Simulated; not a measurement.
Values are calculated unless marked as measured or tabulated.
Valence configurations of Pa+ (all share [Rn]). Level of theory: non-relativistic Kohn-Sham, PBEsol, spin-polarised, spherical densities, point nucleus; open shells are filled with parallel spins first (spin-orbit coupling, left out, can overturn this in heavy ions); relativity is left out, which matters for an element this heavy (a radial shooting solver on a logarithmic mesh with Libxc functionals). Energies are relative to 5f2 7s2; eigenvalues in eV for spin up.

valence          E (eV)  moment (Bohr magnetons)    e(5f)    e(6d)   e(7p)    e(7s)
5f3 7s1          -6.133                        4  -11.079        -       -   -7.683
5f2.5 7s1.5      -3.540                        3  -13.882        -       -   -8.279
5f2 6d1 7s1      -2.149                        4  -14.535   -9.436       -   -8.226
5f2 7s2           0.000                        2  -16.779        -       -   -8.792
5f1.5 6d0.5 7s2   3.368                        2  -18.623  -11.301       -   -9.043
5f1 6d2 7s1       4.125                        4  -18.110  -10.637       -   -8.652
5f1 6d1 7s2       7.328                        2  -20.486  -11.961       -   -9.270
5f1 7s2 7p1      13.364                        2  -23.607        -  -7.511  -10.636
6d2 7s2          17.091                        2        -  -13.242       -   -9.661
7s2 7p2          32.330                        2        -        -  -8.731  -12.262

NIST lists [Rn] 5f2 7s2 as the ground configuration; this level of theory puts 5f3 7s1 lower, by 6.133 eV. The energies are those of spherical high-spin densities, not of single terms. Relativity is left out, which favours d and f over s occupation in heavy atoms.

Time and hardware: 10 timed runs behind this took 0.33 to 0.38 s of wall time each (median 0.35 s), on one thread (processor not recorded).
